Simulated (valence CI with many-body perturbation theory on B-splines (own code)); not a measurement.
## Cn CVI: key properties

Level of theory: valence CI with perturbative core correlation (CI+MBPT): five valence electrons over a frozen Dirac-Fock core [He], radial functions for each j: 9 s, 9 p, 8 d, 6 f, 3 g, 1 h, with the one-electron correlation potential Σ1, the two-electron term Σ2, the three-electron term Σ3, Breit, model QED; selected CI, second order for the rest, scaled by the run's own slope (own B-spline code, finite nucleus).

No measured spectrum was set against this ion. As an estimate, large intervals hold to a few tenths of a per cent, small ones and those within an open d or f shell to about a per cent. Among the levels kept, up to 2400 cm⁻¹ of a level comes from second order outside the variational space, and about a tenth of that is noise between levels of different J, which matters for small intervals. The start configuration was taken from a lighter ion of the sequence.

Levels are named by their leading jj configuration (3d3/2^4 stands for four electrons in 3d with j = 3/2), which in mixed levels can hold well under half, so a name can repeat and another be missing.

Rates and lifetimes use the calculated energies. Strong lines usually hold to 10 to 20 %, long lifetimes can be off by a factor of two.

(1) What is the ground level?

(2) Among levels below 31969 eV, which E1 lines absorb most strongly from the ground level?

(3) How well does LS coupling describe the low levels?

(4) What is the ionisation energy?

(5) What are the static dipole polarisabilities of the lowest levels?

(6) Where does the other parity begin?

## Answers

(1) (2s^2 2p1/2^2 2p3/2) J=3/2, composition 50 % 2s2.2p3 2P° + 28 % 2s2.2p3 2D° + 23 % 2s2.2p3 4S°, g = 1.251.

(2) to (2s^2 2p1/2^2 3d5/2) J=5/2 at 0.05325 nm, f = 0.525; to (2s 2p1/2^2 2p3/2^2) J=3/2 at 0.1037 nm, f = 0.304; to (2s 2p1/2^2 2p3/2 3p1/2) J=5/2 at 0.04008 nm, f = 0.142.

(3) Among the lowest 20 levels the leading LS term, summed over configurations, holds 61 % on average. For single configurations the figures are 61 % in LS and 100 % in jj coupling. Terms mix most in the J = 3/2 level at 22480 eV, where the leading one holds 37 %.

(4) 40608 eV.

(5) (2s^2 2p1/2^2 2p3/2) J=3/2 4.82e-06 (tensor 5.3e-07) bohr³, of which the core gives 2.24e-08.

(6) At (2s 2p1/2^2 2p3/2^2) J=5/2, 11750 eV.

The calculation behind this took 19 s (wall time) on one thread of Arm Neoverse V1. The host was shared, so the time is rough.
